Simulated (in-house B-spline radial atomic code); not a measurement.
Successive ionisation energies of dubnium; each step leads to the configuration of the next row (after the last: [Ar] 3d3). NIST's values go from ground level to ground level; the uncertainty of those that are theory runs from under 0.1 % in few-electron ions to several per cent in heavy many-electron ones. Computed with a B-spline radial code for spherical atoms: non-relativistic Hartree-Fock, average of the configuration, point nuclei.

This level leaves out relativity, spin-orbit splitting included, which matters for heavy ions.

```tsv
ion	configuration	ionisation energy (eV)	tabulated value (eV)	computed minus tabulated (eV)	highest orbital	largest mean radius (bohr)
Db71+	[Ar] 3d10 4s2 4p4	5289.2	5450	-161	4p	0.27438
Db72+	[Ar] 3d10 4s2 4p3	5375.3	5530	-155	4p	0.27364
Db73+	[Ar] 3d10 4s2 4p2	?	?	?	?	?
Db74+	[Ar] 3d10 4s2 4p1	5548.8	6380	-831	4p	0.27217
Db75+	[Ar] 3d10 4s2	?	?	?	?	?
Db76+	[Ar] 3d10 4s1	?	?	?	?	?
Db77+	[Ar] 3d10	10454.8	10420	35	3d	0.14343
Db78+	[Ar] 3d9	10653.3	10610	43	3d	0.14294
Db79+	[Ar] 3d8	10853.3	10820	33	3d	0.14245
Db80+	[Ar] 3d7	11054.8	11040	15	3d	0.14196
Db81+	[Ar] 3d6	11257.7	11240	18	3d	0.14148
Db82+	[Ar] 3d5	11462.1	11440	22	3d	0.141
Db83+	[Ar] 3d4	11668.0	12040	-372	3d	0.14052
```

Problem. Fill in the row of Db73+.

Solution. ionisation energy (eV): 5461.8; tabulated value (eV): 6280; computed minus tabulated (eV): -818; highest orbital: 4p; largest mean radius (bohr): 0.2729.

Problem. Fill in the row of Db75+.

Solution. ionisation energy (eV): 5760.1; tabulated value (eV): 6650; computed minus tabulated (eV): -890; highest orbital: 4s; largest mean radius (bohr): 0.27144.

Problem. Fill in the row of Db76+.

Solution. ionisation energy (eV): 5849.7; tabulated value (eV): 6760; computed minus tabulated (eV): -910; highest orbital: 4s; largest mean radius (bohr): 0.27054.

Problem. Where is the largest jump?

Solution. From Db76+ to Db77+, by a factor of 1.79 (5849.7 to 10455 eV); the highest orbital goes from 4s to 3d.

Cost: 14 timed runs behind this took 0.03 to 0.07 s of wall time each (median 0.04 s), on one thread (processor not recorded).
